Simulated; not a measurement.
`C=C[SiH2]O[SiH3]` + HBr → `[SiH3]O[SiH2]Br` + `C=C` at 700 K and 1 bar (ligand exchange at the Si–C bond).

Computed with an electronic-structure code on PBE0-D4/def2-TZVP structures; ΔE is electronic, products minus reactants. CBS: MP2 limit from def2 TZ/QZ plus the TZ coupled-cluster correction, frozen cores. This one scheme is used for every species. For Br outer-core shells are correlated without core-valence functions, which leaves a few kJ/mol of doubt a bond. Scalar relativity is left out up to krypton. One conformer a species, not always the lowest.

| species | CCSD(T)/CBS energy (Eh) | H − E (kJ/mol) | S (J/(mol·K)) |
| --- | --- | --- | --- |
| `C=C[SiH2]O[SiH3]` | -734.31143 | 328.9 | 527.6 |
| HBr | -2573.91920 | 36.5 | 223.7 |
| `[SiH3]O[SiH2]Br` | -3229.78766 | 201.3 | 485.6 |
| `C=C` | -78.48111 | 168.9 | 268.4 |

H − E and S are ideal-gas, rigid-rotor, harmonic terms from PBE0-D4/def2-TZVP, for one conformer and one mirror image of each species. 1 Eh = 2625.50 kJ/mol, R = 8.31446 J/(mol·K).

By hand: ΔE, ΔH, ΔS and ΔG.

ΔE = (-3229.78766) + (-78.48111) − (-734.31143) − (-2573.91920) = -0.03814 Eh = -100.1 kJ/mol. Δ(H − E) = 201.3 + 168.9 − 328.9 − 36.5 = 4.8, so ΔH = -95.3 kJ/mol. ΔS = 485.6 + 268.4 − 527.6 − 223.7 = 2.7 J/(mol·K). ΔG = -95.3 − 700 × (2.7)/1000 = -97.2 kJ/mol.

By hand: the equilibrium constant, and the temperature at which ΔG would vanish if ΔH and ΔS stayed fixed.

log₁₀ K = −ΔG/(RT ln 10) = 7.3. ΔH and −TΔS have one sign here, so there is no such temperature.

The number of gas molecules stays the same, so ΔS is small and ΔH decides. A doubt of 5 kJ/mol in ΔE shifts log₁₀ K by 0.4 here. Other conformers and mirror images would add mixing entropy, several J/(mol·K) or more a flexible species. Modes under 60 cm⁻¹, often nearly free rotors, make the harmonic entropy too high. These are equilibria of isolated gas molecules and say nothing of rates. Largest T1 diagnostic: 0.011 (customary marks: 0.02 for closed shells, 0.045 for open ones).

ΔS is within the doubt of such terms, so its sign, and with it that verdict, could turn.

Wall times of runs on species here (2 to 13 atoms): PBE0-D4/def2-TZVP relaxation (4 runs), 2.5 s to 1.7 min each on 2 to 4 threads, plus one NVIDIA H100 GPU for one of the runs; PBE0-D4/def2-TZVP vibrational analysis (4 runs), 3.5 s to 3.6 min each on 2 to 4 threads, plus one NVIDIA H100 GPU for one of the runs. The processor was AMD EPYC 7R13 (where recorded). Some hosts and some GPUs were shared, so the times are rough. The program was a development build.
